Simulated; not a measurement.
The numbers below are computed, except where a source is named.
These are the eigenvalues of the occupied orbitals of an atom or ion with whole-number occupations (hartree). Level of theory: scalar-relativistic Kohn-Sham, LB94 model potential, spin-polarised, spherical densities, finite nucleus; Fermi nuclear charge, rms radius of each element as measured or else 0.836 A^(1/3) + 0.57 fm (a radial shooting solver on a logarithmic mesh with Libxc functionals).

1s up: -4398.336
1s down: -4397.648
2s up: -1115.940

Which element is it, and in what charge state? The configuration may be excited. Open shells, if any, are filled with parallel spins first.

Answer. Z = 89, actinium, charge +86: Ac86+ in [He] 2s1. The list shows which subshells hold electrons but not how many an open one holds; the 1s level, -4398.3 hartree, gives Z - s = 93.8 by -(Z - s)^2/2, which with screening and relativity narrows Z to a few neighbours, and the depths of the outer levels then fix element, charge and occupations together.

Timing: the run behind this took 0.05 s of wall time on one thread (processor not recorded).
